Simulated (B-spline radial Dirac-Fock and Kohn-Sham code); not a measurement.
# X-ray scattering factor of Lr¹⁰²⁺

System: Lr¹⁰²⁺, configuration 1s1.

The computed values come from a radial finite-basis atomic code: configuration-average Dirac-Fock orbitals. f₀ is the Fourier transform of the spherical electron density, S the Waller-Hartree incoherent function, and s = sin θ/λ. The electron scattering factor follows from the Mott-Bethe formula f_e = 0.023934 Å⁻¹·(Z − f₀)/s².

| s (Å⁻¹) | f₀ | S | f_e (Å) |
| --- | --- | --- | --- |
| 0 | 1.000 | 0.000 | – |
| 0.05 | 1.000 | 0.000 | 976.507 |
| 0.1 | 1.000 | 0.000 | 244.127 |
| 0.15 | 1.000 | 0.000 | 108.501 |
| 0.2 | 1.000 | 0.000 | 61.032 |
| 0.25 | 1.000 | 0.000 | 39.060 |
| 0.3 | 1.000 | 0.000 | 27.125 |
| 0.35 | 1.000 | 0.000 | 19.929 |
| 0.4 | 1.000 | 0.000 | 15.258 |
| 0.45 | 1.000 | 0.001 | 12.056 |
| 0.5 | 1.000 | 0.001 | 9.765 |
| 0.6 | 1.000 | 0.001 | 6.781 |
| 0.7 | 0.999 | 0.001 | 4.982 |
| 0.8 | 0.999 | 0.002 | 3.815 |
| 0.9 | 0.999 | 0.002 | 3.014 |
| 1 | 0.999 | 0.003 | 2.441 |
| 1.1 | 0.998 | 0.003 | 2.018 |
| 1.2 | 0.998 | 0.004 | 1.695 |
| 1.4 | 0.997 | 0.005 | 1.246 |
| 1.6 | 0.997 | 0.007 | 0.954 |
| 1.8 | 0.996 | 0.009 | 0.754 |
| 2 | 0.995 | 0.011 | 0.610 |
| 2.5 | 0.992 | 0.017 | 0.391 |
| 3 | 0.988 | 0.024 | 0.271 |
| 3.5 | 0.984 | 0.032 | 0.199 |
| 4 | 0.979 | 0.042 | 0.153 |
| 5 | 0.967 | 0.064 | 0.098 |
| 6 | 0.953 | 0.091 | 0.068 |

f₀ starts at the number of electrons, 1. The sum of ⟨r²⟩ over the electrons is 0.0001829 bohr². For an ion f_e diverges as s goes to zero, because of the net charge.
